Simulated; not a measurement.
Relaxations of different proposals for one formula. CH5F2Si2 (charge -1). Multiplicity 1 throughout.

A. F[CH-][SiH2][SiH2]F
B. [CH2-][Si](F)(F)[SiH3]
C. F[CH-][Si@H](F)[SiH3]
D. FC[Si@H](F)[SiH2-]
E. C[Si](F)(F)[SiH2-]

Problem. Pick the start whose final structure lies lowest (PBE0-D3(BJ)/def2-TZVPD, restricted).

Solution. E (final structure: same bonds; Cs).

|  | first stationary point | final structure | point group | ΔE (kcal/mol) |
|---|---|---|---|---|
| A | minimum | same bonds | C1 | 96.0 |
| B | minimum | same bonds | C1 | 21.8 |
| C | minimum | same bonds | C1 | 83.5 |
| D | minimum | same bonds | C1 | 60.1 |
| E | minimum | same bonds | Cs | 0.0 |

ΔE is the electronic energy of the final structure above the lowest one found. Bonds are judged by distance (1.2 times the sum of covalent radii, 1.32 for bridging hydrogen, 1.5 where pieces are held stiffly; atoms across a flat four-ring of two O, N, S or halogen bridges, and doubly bridged s-block atoms, are not joined). A few starts can't show that the lowest structure is among them. Each isomer stands in the conformation that its start led to.
